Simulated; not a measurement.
The numbers below are computed, except where a source is named.
Q: These are the eigenvalues of the occupied orbitals of an atom or ion with whole-number occupations (eV). Code: a radial shooting solver on a logarithmic mesh with Libxc functionals. Model: scalar-relativistic Kohn-Sham, PBE, spin-unpolarised, spherical densities, point nucleus.

orbital  eigenvalue
1s        -150882.1
2s        -32621.56
2p        -26857.24
3s        -11375.97
3p        -9790.798
3d        -8674.806
4s        -5486.331
4p        -4899.874

Which element is it, and in what charge state? The configuration may be excited.

A: Z = 101, mendelevium, charge +66: Md66+ in [Ar] 3d10 4s2 4p5. The list shows which subshells hold electrons but not how many an open one holds; the 1s level, -5544.8 hartree, gives Z - s = 105.3 by -(Z - s)^2/2, which with screening and relativity narrows Z to a few neighbours, and the depths of the outer levels then fix element, charge and occupations together.

Cost: the run behind this took 0.1 s on one thread (processor not recorded).
